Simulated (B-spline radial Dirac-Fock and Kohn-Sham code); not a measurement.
**Bk: input and output of one calculation**

ΔSCF core binding energies without Breit or QED terms, calculated with a B-spline atomic structure program. Keys: rel is the Hamiltonian (dirac, or spin-free x2c and nr, where L3 and M5 stand for the whole 2p and 3d shells), method is hf or an exchange,correlation pair (spin-unpolarised, also for the hole states), nuc the nuclear model, radius_factor scales its radius, rmax is the box in bohr, h the logarithmic mesh step, order the B-spline order, points the quadrature points per cell, c_factor scales the speed of light, and damp, ndamp, maxit and tol steer the iteration. The run stops when the commutator error falls below 10·tol·max(1, Z/10), or the numerical noise floor, and the energy has settled to about 1e-8 Ha; the virial ratio is −V/T.

Input (task.json):

```json
{"items": [{"Z": 97, "q": 0, "cfg": [[1, 0, 2], [2, 0, 2], [2, 1, 6], [3, 0, 2], [3, 1, 6], [3, 2, 10], [4, 0, 2], [4, 1, 6], [4, 2, 10], [4, 3, 14], [5, 0, 2], [5, 1, 6], [5, 2, 10], [5, 3, 9], [6, 0, 2], [6, 1, 6], [7, 0, 2]], "A": 247, "rrms": 5.8153, "do": "settings", "holes": ["K", "L3", "M5"],
  "settings": [{"rel": "dirac", "method": "lda,vwn", "nuc": "fermi", "radius_factor": 1.0, "rmax": 45.0, "h": 0.3, "order": 8, "points": 10, "c_factor": 1.0, "maxit": 88, "damp": 0.5, "ndamp": 3, "tol": 1e-08, "cfg": "1s2 2s2 2p6 3s2 3p6 3d10 4s2 4p6 4d10 4f14 5s2 5p6 5d10 5f9 6s2 6p6 7s2 7p2"}]}]}
```

Command: `python xray2_run.py task.json out`

Ground-state iterations:

```
iter   energy (Ha)        error
   1   -32155.64154813  3.86e+00
   2   -32163.31212027  1.05e+00
   3   -32181.52129533  2.19e-01
   4   -32183.03592173  5.75e-02
   5   -32149.35719489  5.99e-01
   6   -32148.79858686  6.19e-01
   7   -32182.34147740  1.54e-01
   8   -32182.60918974  1.22e-01
   9   -32182.61879092  1.21e-01
  10   -32183.31634456  4.37e-02
  11   -32183.15252916  3.02e-02
  12   -32173.76749409  3.35e-01
  13   -32173.80228948  3.33e-01
  14   -32173.79446300  3.33e-01
  15   -32173.71201427  3.37e-01
  23   -32183.16330094  2.82e-02
  31   -32183.37733317  3.93e-04
  39   -32183.37743405  3.54e-04
  46   -32183.37747781  3.82e-07
```

The ground state converged in 46 iterations, with total energy -32183.37748 Ha, virial ratio 1.79340 and highest orbital energy 1.00 eV. Holes are computed only in closed shells, and unreliable hole states are left out.

Question: One setting is unsound. Which, and why?

Answer: cfg describes an anion whose outer electrons are not bound. With the default settings (Dirac Hartree-Fock): The ground state converged in 13 iterations, with total energy -32183.53458 Ha, virial ratio 1.79364 and highest orbital energy -5.34 eV. ΔSCF binding energies: K (1s) 132441.7 eV, L3 (2p3/2) 19508.1 eV, M5 (3d5/2) 4140.3 eV.
